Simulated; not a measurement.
All-electron atom: Np81+ in [Ne] 3s2. Calculated with a radial shooting solver on a logarithmic mesh with Libxc functionals: non-relativistic Kohn-Sham, SCAN, spin-unpolarised, spherical densities, point nucleus; meta-GGA in the generalised Kohn-Sham scheme; relativity is left out, which matters for an element this heavy.

Normalised radial functions P(r) = r R(r), r in bohr:

r	1s	3s
0.001217	1.9388	0.3457
0.001731	2.6283	0.4677
0.002461	3.4920	0.6188
0.0035	4.5086	0.7919
0.004976	5.5893	0.9631
0.007075	6.5404	1.0792
0.009981	7.0474	1.0498
0.01419	6.7853	0.7489
0.02018	5.5473	0.0726
0.02869	3.5981	-0.9022
0.0408	1.6813	-1.7085
0.05801	0.4945	-1.4975
0.08249	0.0754	0.2218
0.1164	0.0049	2.3481
0.1654	0.0001	2.8565
0.2352	0.0000	1.4735
0.3345	0.0000	0.2952
0.4756	0.0000	0.0171
0.6763	0.0000	0.0002

1s: eigenvalue -110672 eV, 0 radial nodes, <r> = 0.0163 bohr, 90 % of the charge inside 0.0289 bohr. 3s: eigenvalue -10749.1 eV, 2 radial nodes at r = 0.0208, 0.0797 bohr, <r> = 0.155 bohr, 90 % of the charge inside 0.224 bohr.

Empty levels of this run are not shown, since the potential may be unsettled where no density lies.

The run behind this took 0.04 s of wall time on one thread of Arm Neoverse V2. The host was shared, so the time is rough.
